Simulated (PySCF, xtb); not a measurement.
C3H6O3Sn, SMILES C#C[CH2][Sn]([OH])([OH])[OH].

GFN2-xTB (xtb) at its own geometry gives an orbital gap of 3.36 eV and a dipole moment of 2.21 D.

The structure is a stationary point at PBE-D3(BJ)/def2-SVP. The def2 effective core potentials stand for the cores of Sn; spin–orbit coupling is left out. One conformer was computed; it need not be the lowest.

Q: What does CAM-B3LYP/def2-TZVP (PySCF) give? (Estimate from the structure and the level; the computed values follow.)

A: gap 8.38 eV (levels -9.08 and -0.70 eV), dipole 1.85 D.
